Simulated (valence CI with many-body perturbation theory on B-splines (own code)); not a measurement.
## E1 line list for Mt⁶⁺

Method: valence CI with perturbative core correlation (CI+MBPT): three valence electrons over a frozen Dirac-Fock core [Rn] 5f14, a basis of 9 s, 9 p, 10 d, 8 f, 5 g, 3 h, 1 i functions for each j, with the one-electron correlation potential Σ1 (screened to all orders), the two-electron term Σ2, the three-electron term Σ3, Breit, model QED; selected single and double excitations, second order for the rest, scaled by the run's own slope (own B-spline code, finite nucleus).

No measured levels were compared; by estimate terms of the open shell hold to 2 to 4 % of their energy, and close levels can change places; different configurations can be misplaced against each other by 1,000 to 8,000 cm⁻¹. Core correlation moves these levels by up to 18000 cm⁻¹, and in measured spectra 5 to 20 % of such shifts remained as error; rates that hang on mixing are uncertain with them. The start configuration was taken from a lighter ion of the sequence.

Lines 1 to 50 of 238 in falling wavelength, among levels below 244000 cm⁻¹, chosen from the strongest by gf and those to the six lowest levels. Wavelengths and rates use the calculated energies, so an error of 2000 cm⁻¹ moves a line at 1406 Å by 2.8 % and its rate by three times that or more. Electric multipoles are in the length gauge, E1 and E2 with the static RPA response of the core. Weak lines are less certain than strong ones. Lines between different terms over intervals too small for the method are left out, as are lines whose strength nearly cancels. Where a level lies close to another of its J and parity, the split of strength between their lines is uncertain. The highest levels of a list are the least certain.

Levels are named by their leading jj configuration (3d3/2^4 stands for four electrons in 3d with j = 3/2), which in mixed levels can hold well under half, so a name can repeat and another be missing. Letters in brackets count levels of one name in rising energy.

| λ vac (Å) | Upper | Lower | A (s⁻¹) | S (a.u.) with core polarisation | S without |
| --- | --- | --- | --- | --- | --- |
| 1406 | (6d3/2 6d5/2 7p1/2) J=7/2 [a] | (6d3/2 6d5/2 7s) J=5/2 [b] | 8.42e+07 | 9.24e-01 | 1.29e+00 |
| 1339 | (6d3/2 7s 7p1/2) J=5/2 | (6d3/2 7s^2) J=3/2 | 2.35e+08 | 1.67e+00 | 2.39e+00 |
| 1335 | (6d3/2^2 7p1/2) J=5/2 | (6d3/2^2 7s) J=5/2 | 2.23e+08 | 1.57e+00 | 2.20e+00 |
| 1332 | (6d3/2 6d5/2 7p1/2) J=3/2 [b] | (6d3/2 6d5/2 7s) J=1/2 | 1.78e+08 | 8.29e-01 | 1.15e+00 |
| 1330 | (6d5/2^2 7p1/2) J=5/2 | (6d5/2^2 7s) J=3/2 | 2.87e+08 | 2.00e+00 | 2.80e+00 |
| 1318 | (6d3/2 7s 7p1/2) J=3/2 [b] | (6d3/2 7s^2) J=3/2 | 1.60e+08 | 7.21e-01 | 1.03e+00 |
| 1304 | (6d3/2 6d5/2 7p1/2) J=1/2 | (6d3/2 6d5/2 7s) J=3/2 [b] | 1.94e+08 | 4.23e-01 | 5.95e-01 |
| 1297 | (6d3/2 6d5/2 7p1/2) J=9/2 | (6d3/2 6d5/2 7s) J=7/2 [b] | 3.72e+08 | 4.01e+00 | 5.60e+00 |
| 1282 | (6d3/2 6d5/2 7p1/2) J=3/2 [a] | (6d3/2 6d5/2 7s) J=5/2 [b] | 2.56e+08 | 1.07e+00 | 1.50e+00 |
| 1274 | (6d5/2^2 7p1/2) J=7/2 | (6d5/2^2 7s) J=7/2 | 2.27e+08 | 1.86e+00 | 2.61e+00 |
| 1272 | (6d3/2 6d5/2 7p1/2) J=5/2 [b] | (6d3/2 6d5/2 7s) J=3/2 [b] | 2.05e+08 | 1.25e+00 | 1.74e+00 |
| 1265 | (6d3/2 7s 7p1/2) J=1/2 | (6d5/2^2 7s) J=1/2 | 3.08e+08 | 6.16e-01 | 8.73e-01 |
| 1249 | (6d3/2 6d5/2 7p1/2) J=7/2 [a] | (6d3/2 6d5/2 7s) J=5/2 [a] | 2.34e+08 | 1.80e+00 | 2.52e+00 |
| 1240 | (6d5/2^2 7p1/2) J=9/2 | (6d5/2^2 7s) J=7/2 | 4.45e+08 | 4.19e+00 | 5.85e+00 |
| 1238 | (6d3/2 6d5/2 7p1/2) J=7/2 [b] | (6d3/2 6d5/2 7s) J=7/2 [b] | 3.04e+08 | 2.28e+00 | 3.19e+00 |
| 1235 | (6d3/2 6d5/2 7p1/2) J=5/2 [a] | (6d3/2 6d5/2 7s) J=5/2 [a] | 2.47e+08 | 1.38e+00 | 1.94e+00 |
| 1222 | (6d3/2^2 7p1/2) J=5/2 | (6d3/2^2 7s) J=3/2 | 5.50e+08 | 2.97e+00 | 4.17e+00 |
| 1217 | (6d3/2 6d5/2 7p1/2) J=5/2 [b] | (6d3/2 6d5/2 7s) J=5/2 [b] | 2.45e+08 | 1.31e+00 | 1.82e+00 |
| 1211 | (6d3/2 6d5/2 7p1/2) J=3/2 [b] | (6d3/2 6d5/2 7s) J=3/2 [b] | 1.87e+08 | 6.54e-01 | 9.10e-01 |
| 1204 | (6d3/2^2 7p1/2) J=1/2 | (6d3/2^2 7s) J=1/2 | 9.29e+08 | 1.60e+00 | 2.24e+00 |
| 1196 | (6d3/2^2 7p1/2) J=3/2 | (6d3/2^2 7s) J=5/2 | 5.69e+08 | 1.92e+00 | 2.68e+00 |
| 1194 | (6d3/2 6d5/2 7p1/2) J=3/2 [a] | (6d3/2 6d5/2 7s) J=3/2 [a] | 2.17e+08 | 7.29e-01 | 1.03e+00 |
| 1184 | (6d5/2^2 7p1/2) J=1/2 | (6d5/2^2 7s) J=1/2 | 6.01e+08 | 9.86e-01 | 1.38e+00 |
| 1180 | (6d5/2^2 7p1/2) J=3/2 | (6d5/2^2 7s) J=5/2 | 7.48e+08 | 2.43e+00 | 3.42e+00 |
| 1171 | (6d5/2^2 7p1/2) J=5/2 | (6d5/2^2 7s) J=5/2 | 3.40e+08 | 1.62e+00 | 2.28e+00 |
| 1170 | (6d3/2 6d5/2 7p1/2) J=9/2 | (6d3/2 6d5/2 7s) J=9/2 | 5.24e+08 | 4.14e+00 | 5.83e+00 |
| 1162 | (6d3/2 6d5/2 7p1/2) J=1/2 | (6d3/2 6d5/2 7s) J=3/2 [a] | 6.74e+08 | 1.04e+00 | 1.47e+00 |
| 1162 | (6d3/2 6d5/2 7p1/2) J=7/2 [a] | (6d3/2 6d5/2 7s) J=7/2 [a] | 5.17e+08 | 3.20e+00 | 4.50e+00 |
| 1150 | (6d3/2 6d5/2 7p1/2) J=3/2 [a] | (6d3/2 6d5/2 7s) J=5/2 [a] | 3.32e+08 | 9.97e-01 | 1.41e+00 |
| 1150 | (6d5/2^2 7p1/2) J=7/2 | (6d5/2^2 7s) J=9/2 | 7.94e+08 | 4.77e+00 | 6.74e+00 |
| 1150 | (6d3/2 6d5/2 7p1/2) J=5/2 [a] | (6d3/2 6d5/2 7s) J=7/2 [a] | 6.89e+08 | 3.11e+00 | 4.37e+00 |
| 1137 | (6d3/2 6d5/2 7p1/2) J=5/2 [b] | (6d3/2 6d5/2 7s) J=3/2 [a] | 2.30e+08 | 1.00e+00 | 1.41e+00 |
| 1131 | (6d3/2^2 7p1/2) J=5/2 | (6d3/2 6d5/2^2) J=5/2 [b] | 1.38e+08 | 5.91e-01 | 8.29e-01 |
| 1123 | (6d5/2^2 7p1/2) J=9/2 | (6d5/2^2 7s) J=9/2 | 5.90e+08 | 4.12e+00 | 5.80e+00 |
| 1121 | (6d3/2 6d5/2 7p1/2) J=7/2 [b] | (6d3/2 6d5/2 7s) J=9/2 | 8.26e+08 | 4.60e+00 | 6.45e+00 |
| 1116 | (6d3/2 6d5/2 7p1/2) J=3/2 [a] | (6d5/2^3) J=5/2 | 1.18e+08 | 3.25e-01 | 4.54e-01 |
| 1111 | (6d3/2^2 7p3/2) J=5/2 | (6d5/2^2 7s) J=5/2 | 9.68e+07 | 3.93e-01 | 5.49e-01 |
| 1104 | (6d3/2^2 7p1/2) J=3/2 | (6d3/2^2 7s) J=3/2 | 2.94e+08 | 7.81e-01 | 1.09e+00 |
| 1097 | (6d3/2 6d5/2 7p1/2) J=5/2 [b] | (6d3/2 6d5/2 7s) J=5/2 [a] | 1.30e+08 | 5.07e-01 | 7.09e-01 |
| 1088 | (6d3/2 6d5/2 7p1/2) J=3/2 [b] | (6d3/2 6d5/2 7s) J=3/2 [a] | 4.94e+08 | 1.26e+00 | 1.77e+00 |
| 1052 | (6d3/2 6d5/2 7p1/2) J=3/2 [b] | (6d3/2 6d5/2 7s) J=5/2 [a] | 1.66e+08 | 3.82e-01 | 5.39e-01 |
| 1038 | (6d3/2 6d5/2 7p1/2) J=9/2 | (6d3/2 6d5/2 7s) J=7/2 [a] | 9.91e+07 | 5.47e-01 | 7.68e-01 |
| 1030 | (6d3/2 6d5/2 7p1/2) J=5/2 [b] | (6d3/2 6d5/2 7s) J=7/2 [a] | 2.40e+08 | 7.76e-01 | 1.08e+00 |
| 1030 | (6d3/2^2 7p1/2) J=3/2 | (6d3/2 6d5/2^2) J=5/2 [b] | 2.82e+08 | 6.08e-01 | 8.51e-01 |
| 1000 | (6d5/2^2 7p1/2) J=7/2 | (6d3/2 6d5/2 7s) J=7/2 [b] | 8.80e+07 | 3.48e-01 | 4.91e-01 |
| 979.3 | (6d5/2^2 7p1/2) J=9/2 | (6d3/2 6d5/2 7s) J=7/2 [b] | 6.82e+07 | 3.16e-01 | 4.43e-01 |
| 971.9 | (6d3/2 6d5/2 7p1/2) J=7/2 [a] | (6d3/2^2 7s) J=5/2 | 2.65e+08 | 9.60e-01 | 1.35e+00 |
| 963.5 | (6d3/2 6d5/2 7p1/2) J=5/2 [a] | (6d3/2^2 7s) J=5/2 | 1.24e+08 | 3.28e-01 | 4.60e-01 |
| 953.9 | (6d5/2^2 7p1/2) J=5/2 | (6d3/2 6d5/2 7s) J=3/2 [b] | 1.60e+08 | 4.12e-01 | 5.82e-01 |
| 922.9 | (6d5/2^2 7p1/2) J=7/2 | (6d3/2 6d5/2 7s) J=9/2 | 1.07e+08 | 3.31e-01 | 4.69e-01 |

Cost: the run behind this took 2.9 min (wall time) on one thread of Intel Xeon at 2.3 GHz. The host was shared with other jobs, which can slow a run.
